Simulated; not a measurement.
V II, configuration [Ne] 3s2 3p4 3d4 4d2 (not the ground configuration).

Calculated with a radial shooting solver on a logarithmic mesh with Libxc functionals: scalar-relativistic Kohn-Sham, PBE, spin-unpolarised, spherical densities, finite nucleus; Fermi nuclear charge, rms radius 3.6002 fm.

Energy parts (hartree):
total: -944.86792
kinetic: 953.66955
electron-nucleus: -2232.04166
Hartree: 377.70390
exchange-correlation: -44.19972

Orbitals (lengths in bohr, moments of r in powers of bohr; <r^-3> diverges for s and p1/2; r(90%) holds 90 % of the orbital's charge):
orbital  occ.  eigenvalue (hartree)     <r^2>      <r>  r(90%)  <r^-3>
1s          2             -198.2779  0.005934  0.06643   0.119       -
2s          2             -23.09289    0.1120   0.3078   0.478       -
2p          6             -19.45659   0.09218   0.2735   0.449   312.1
3s          2              -3.41206     1.003   0.9339    1.39       -
3p          4              -2.43724     1.144   0.9883    1.51   38.56
3d          4              -0.94549     1.709    1.170    1.94   3.297
4s          0              -0.61557     8.106    2.671    3.93       -
4p          0              -0.42337     11.57    3.185    4.73   3.969
4d          2              -0.19549     25.53    4.734    7.00  0.2403

The highest occupied level is 4d at -5.320 eV. The configuration is held as typed, so some empty levels lie below it. The density falls to 0.001 e/bohr^3 at r = 5.49 bohr. Summed over all electrons, <r^2> = 65.27 bohr^2, which gives a Langevin (diamagnetic) susceptibility term of -51.7 x 10^-6 cm^3/mol.

Run time: the calculation behind this took 0.11 s on one thread (processor not recorded).
